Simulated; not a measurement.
Species: Cf4+. Configuration: [Rn] 5f8.

Calculated with a radial shooting solver on a logarithmic mesh with Libxc functionals: Dirac Kohn-Sham, PBE, spin-unpolarised, spherical densities, finite nucleus; open shells fill j = l - 1/2 first; Fermi nuclear charge, rms radius 5.84 fm (estimated from 0.836 A^(1/3) + 0.57 fm).

Energy parts (eV):
| part | energy |
|---|---|
| total | -899951.76 |
| kinetic | 1142325.43 |
| electron-nucleus | -2356001.34 |
| Hartree | 328354.54 |
| exchange-correlation | -14630.39 |

Orbitals (lengths in bohr, moments of r in powers of bohr; <r^-3> diverges for s and p1/2; r(max) is where P^2 peaks):
orbital,occ.,eigenvalue (eV),<r^-3>,r(max),<r^2>,<r^4>
1s1/2,2,-135153.0,-,0.007213,0.0002182,1.392e-07
2s1/2,2,-25905.11,-,0.04398,0.003177,0.00001824
2p1/2,2,-25071.81,-,0.03075,0.002152,0.00001018
2p3/2,4,-19806.13,44570,0.04050,0.003309,0.00002157
3s1/2,2,-6703.774,-,0.1246,0.02061,0.0006474
3p1/2,2,-6315.130,-,0.1148,0.01836,0.0005409
3p3/2,4,-5081.882,11370,0.1340,0.02440,0.0009324
3d3/2,4,-4466.644,2036,0.1025,0.01816,0.0005801
3d5/2,6,-4226.041,1506,0.1075,0.01974,0.0006749
4s1/2,2,-1803.127,-,0.2764,0.09428,0.01272
4p1/2,2,-1622.873,-,0.2716,0.09317,0.01271
4p3/2,4,-1291.178,3108,0.3081,0.1192,0.02064
4d3/2,4,-1005.145,529.8,0.2949,0.1166,0.02086
4d5/2,6,-945.6033,380.4,0.3050,0.1246,0.02373
4f5/2,6,-568.8395,97.61,0.2556,0.1141,0.02272
4f7/2,8,-552.5197,90.54,0.2600,0.1179,0.02416
5s1/2,2,-446.2476,-,0.5648,0.3892,0.2115
5p1/2,2,-372.6091,-,0.5771,0.4160,0.2457
5p3/2,4,-288.1787,787.4,0.6501,0.5320,0.4025
5d3/2,4,-179.8730,114.6,0.6907,0.6470,0.6261
5d5/2,6,-167.2426,80.91,0.7136,0.6943,0.7224
6s1/2,2,-99.1978,-,1.178,1.811,4.647
6p1/2,2,-76.5317,-,1.269,2.190,6.944
6p3/2,4,-61.7351,132.7,1.459,2.913,12.28
5f5/2,6,-49.3212,11.55,0.8510,1.370,3.518
5f7/2,2,-47.4797,10.46,0.8674,1.439,3.901

The highest occupied level is 5f7/2 at -47.480 eV. For comparison, the ionisation energy in NIST's Atomic Spectra Database is 52 eV (theoretical). In exact Kohn-Sham theory the highest level is minus the ionisation energy, but local and semilocal functionals leave it too shallow, through self-interaction and a potential that decays too fast; potentials with the right tail come closer.

Beside tabulated values, note that spin-unpolarised runs miss the spin-polarisation part of the exchange energy of open shells.

Cost: the calculation behind this took 0.25 s (wall time) on one thread (processor not recorded).
